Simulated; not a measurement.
`FC(C=S)N[SiH3]`, relaxed with RKS PBE0-D4/def2-TZVP in the Gaussian-basis code of the program from a PBE-D4/def2-SVP geometry. The force threshold is 0.005 eV/Å; the program also tests the step.

The species carries charge 0 and has multiplicity 1.

Start:

```xyz
12

F    -1.791    0.854   -0.725
C    -0.705    0.673    0.122
C    -1.144    0.643    1.574
S    -2.622    0.217    2.105
N     0.003   -0.531   -0.146
Si    1.463   -0.686   -1.119
H    -0.018    1.540   -0.032
H    -0.315    0.877    2.277
H    -0.500   -1.372    0.155
H     1.475   -2.083   -1.671
H     1.428    0.339   -2.218
H     2.724   -0.471   -0.322
```

| step | energy (eV) | largest force (eV/Å) | largest move (Å) |
| --- | --- | --- | --- |
| 1 | -25080.4938 | 1.026 | 0.000 |
| 2 | -25080.5489 | 0.496 | 0.034 |
| 3 | -25080.5576 | 0.068 | 0.021 |
| 4 (rejected) | -25080.5574 | 0.124 | 0.022 |
| 5 | -25080.5581 | 0.016 | 0.011 |
| 6 | -25080.5589 | 0.043 | 0.060 |
| 7 | -25080.5591 | 0.042 | 0.021 |
| 8 | -25080.5595 | 0.051 | 0.046 |
| 9 | -25080.5596 | 0.031 | 0.009 |
| 10 | -25080.5602 | 0.068 | 0.073 |
| 11 | -25080.5607 | 0.107 | 0.066 |
| 12 (rejected) | -25080.5604 | 0.175 | 0.087 |
| 13 | -25080.5623 | 0.088 | 0.043 |
| 14 | -25080.5650 | 0.083 | 0.099 |
| 15 | -25080.5665 | 0.211 | 0.146 |
| 16 | -25080.5697 | 0.140 | 0.022 |
| 17 | -25080.5738 | 0.225 | 0.137 |
| 18 | -25080.5797 | 0.167 | 0.099 |
| 19 (rejected) | -25080.5756 | 0.244 | 0.195 |
| 20 | -25080.5838 | 0.105 | 0.098 |
| 21 | -25080.5854 | 0.099 | 0.095 |
| 22 | -25080.5855 | 0.127 | 0.051 |
| 23 | -25080.5877 | 0.061 | 0.030 |
| 24 | -25080.5880 | 0.039 | 0.016 |
| 25 | -25080.5880 | 0.034 | 0.018 |
| 26 | -25080.5881 | 0.012 | 0.008 |
| 27 | -25080.5881 | 0.003 | 0.004 |

End:

```xyz
12

F    -1.353    1.262   -0.634
C    -0.507    0.692    0.298
C    -1.213    0.490    1.612
S    -2.794    0.520    1.858
N     0.029   -0.540   -0.135
Si    1.372   -0.672   -1.228
H     0.313    1.407    0.447
H    -0.514    0.266    2.421
H    -0.643   -1.294   -0.095
H     1.919   -2.044   -1.091
H     1.030   -0.436   -2.656
H     2.360    0.349   -0.797
```

Hardware: 2 threads of an AMD EPYC 7R13 on a shared host and a share of an NVIDIA H100 80 GB. Wall time 56 s, peak host memory 0.92 GiB.
